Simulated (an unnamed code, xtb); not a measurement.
## Relative energy of two structures of C3H2Al−

Structure I is a singlet given by its coordinates and structure II is a singlet given by its coordinates. Both are isolated ions in the gas phase, relaxed with PBE0-D3(BJ)/def2-SVPD.

I (Å):

```xyz
6

C    -1.9466   -0.3931   -0.4159
C    -1.8075    0.6585    0.2980
C    -1.4716   -1.5926   -1.0199
Al    0.0020   -0.4787    0.1763
H    -1.3673   -1.6026   -2.1140
H    -1.8595   -2.5445   -0.6307
```

Close contacts (Å): C1–C2 1.28, C1–C3 1.42, C1–Al4 2.04, C2–Al4 2.14, C3–Al4 2.20, C3–H5 1.10, C3–H6 1.10.

II (Å):

```yaml
atoms:
  - { symbol: C, position_ang: [-2.4308, -0.6565, -0.0450] }
  - { symbol: C, position_ang: [-1.2891, -1.0238, -0.6672] }
  - { symbol: C, position_ang: [-0.2113, -1.3706, -1.2547] }
  - { symbol: Al, position_ang: [1.3604, -1.8768, -2.1115] }
  - { symbol: H, position_ang: [-3.3815, -1.1498, -0.2666] }
  - { symbol: H, position_ang: [-2.4386, 0.1451, 0.6989] }
```

Close contacts (Å): C1–C2 1.35, C2–C3 1.28, C3–Al4 1.86, C1–H5 1.09, C1–H6 1.09.

Runs give these differences E(II) − E(I): GFN2-xTB −11.2 kcal/mol; HF/STO-3G +16.1 kcal/mol (at GFN2-xTB geometries); r2SCAN-D4/def2-SVPD −1.4 kcal/mol (at GFN2-xTB geometries).

Which of the two would you expect CCSD(T)/def2-SVPD + ΔMP2/def2-TZVPPD electronic energies to favour?

Structure I; the calculation gives E(II) − E(I) = +3.3 kcal/mol.

Level by level:

```
                               level               geometry  E(II) − E(I) (kcal/mol)  departure from the last row (kcal/mol)  job, with rough time for the two
                            GFN2-xTB               GFN2-xTB                     −11.2                                   −14.5                      optimisation
                           HF/STO-3G               GFN2-xTB                     +16.1                                   +12.9              single point, 0.24 s
                 r2SCAN-D4/def2-SVPD               GFN2-xTB                      −1.4                                    −4.6               single point, 5.8 s
               PBE0-D3(BJ)/def2-SVPD  PBE0-D3(BJ)/def2-SVPD                      +1.0                                    −2.2                optimisation, 31 s
                        HF/def2-SVPD  PBE0-D3(BJ)/def2-SVPD                      +0.2                                    −3.1           part of the CCSD(T) run
                       MP2/def2-SVPD  PBE0-D3(BJ)/def2-SVPD                      +3.7                                    +0.5           part of the CCSD(T) run
                   CCSD(T)/def2-SVPD  PBE0-D3(BJ)/def2-SVPD                      +2.0                                    −1.2                      single point
CCSD(T)/def2-SVPD + ΔMP2/def2-TZVPPD  PBE0-D3(BJ)/def2-SVPD                      +3.3                                                        single point, 33 s
```

GFN2-xTB, r2SCAN-D4/def2-SVPD put the two in the other order. HF/def2-SVPD finds them nearly level. The largest departure from CCSD(T)/def2-SVPD + ΔMP2/def2-TZVPPD is that of GFN2-xTB, 14.5 kcal/mol. The last row adds to CCSD(T) the change of the MP2 difference between the two basis sets, here +1.2 kcal/mol.

With harmonic frequencies from PBE0-D3(BJ)/def2-SVPD (ideal gas, rigid rotor, one conformer each, 298.15 K, 1 atm): the zero-point term adds −0.9 kcal/mol; ΔH is +3.0 and ΔG +2.3 kcal/mol.

The correlated steps freeze 8 core orbitals. Programs: unnamed code, xtb 6.7.1; the last row on 1 thread of Arm Neoverse V1 on a shared host.

Wall-clock times with 6 atoms in the input: unnamed code (12 runs), 0.12 to 77 s each. They ran on one thread of Arm Neoverse V1. The times give a sense of scale. The machines were shared with other jobs. The unnamed code was a development build.
